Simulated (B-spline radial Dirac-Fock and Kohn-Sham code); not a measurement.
Method: Dirac-Fock (average of configuration) total-energy differences with a finite nucleus, the Breit interaction including its frequency dependence, and self-energy and vacuum-polarisation corrections. Computed with a radial finite-basis atomic code. Free neutral atoms.

**Question.** Order these X-ray lines by photon energy, lowest first.
A. Te Lη
B. Ag Lγ2
C. Ac Mα1
D. La Lβ4
E. Th Mγ
F. In Lβ2

**Answer.** C (2913.1 eV), E (3372.4 eV), A (3603.3 eV), F (3715.7 eV), B (3747.0 eV), D (5063.5 eV).
